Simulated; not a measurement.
Cf LXXXV, 14 electrons, occupied as [Ne] 3s2 3p2. All-electron calculation, Dirac Kohn-Sham, PBE, spin-unpolarised, spherical densities, finite nucleus; open shells fill j = l - 1/2 first; Fermi nuclear charge, rms radius 5.84 fm (estimated from 0.836 A^(1/3) + 0.57 fm). Program: a radial shooting solver on a logarithmic mesh with Libxc functionals.

Unscreened Slater integrals over Kohn-Sham orbitals (cm^-1). Large and small components are both included. Empty in this configuration: 3p3/2.

\begin{tabular}{lr}
integral & value \\ \hline
F0(3p1/2,3p1/2) & 1709400 \\
F0(3p1/2,3s1/2) & 1634900 \\
G1(3p1/2,3s1/2) & 978470 \\
F0(3p1/2,2p3/2) & 2202800 \\
G2(3p1/2,2p3/2) & 251720 \\
F0(3p1/2,2p1/2) & 2333900 \\
G0(3p1/2,2p1/2) & 300820 \\
F0(3p1/2,3p3/2) & 1586200 \\
G2(3p1/2,3p3/2) & 711450 \\
F0(3s1/2,3s1/2) & 1577400 \\
F0(3s1/2,2p3/2) & 2043500 \\
G1(3s1/2,2p3/2) & 216740 \\
F0(3s1/2,2p1/2) & 2142100 \\
G1(3s1/2,2p1/2) & 220660 \\
F0(3s1/2,3p3/2) & 1531200 \\
G1(3s1/2,3p3/2) & 973080 \\
F0(2p3/2,2p3/2) & 3895500 \\
F2(2p3/2,2p3/2) & 1848200 \\
F0(2p3/2,2p1/2) & 4319800 \\
G2(2p3/2,2p1/2) & 1724300 \\
F0(2p3/2,3p3/2) & 1977100 \\
F2(2p3/2,3p3/2) & 534510 \\
G0(2p3/2,3p3/2) & 218780 \\
G2(2p3/2,3p3/2) & 239210 \\
F0(2p1/2,2p1/2) & 4985300 \\
F0(2p1/2,3p3/2) & 2071600 \\
G2(2p1/2,3p3/2) & 231360 \\
F0(3p3/2,3p3/2) & 1493500 \\
F2(3p3/2,3p3/2) & 733080 \\
\end{tabular}

The calculation behind this took 0.04 s on one thread (processor not recorded).
